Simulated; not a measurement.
The gradient vanishes at this geometry of C2H5AlO, reached from a start meant as C2H5AlO.

```xyz
9

C     -1.4632    -0.3038    -0.1759
Al     0.1858     0.7006     0.1558
C      1.9051    -0.1472    -0.2337
O      1.6588    -0.3993     0.9807
H     -1.2761    -1.3766    -0.3297
H     -2.1671    -0.1998     0.6644
H     -1.9795     0.0741    -1.0728
H      0.2787     2.2085     0.6555
H      2.8575    -0.5565    -0.6443
```
Charge 0, spin multiplicity 1.

Task: Minimum or saddle, according to PBE/def2-TZVP, restricted as run?

Result: Minimum. Vibrational wavenumbers (cm⁻¹): 67, 161, 191, 308, 460, 539, 586, 652, 664, 730, 774, 1182, 1285, 1400, 1402, 1492, 1885, 2849, 2964, 3035, 3050. An Al–O bond has formed, closing a three-membered Al–C–O ring. The intended open structure (SMILES [CH3][AlH][CH]=O), relaxed from a Cs-symmetric start, lies 6.36 kcal/mol higher at this level; it keeps Cs symmetry and has two small imaginary wavenumbers (38i and 34i cm⁻¹), so it is not a confirmed minimum.
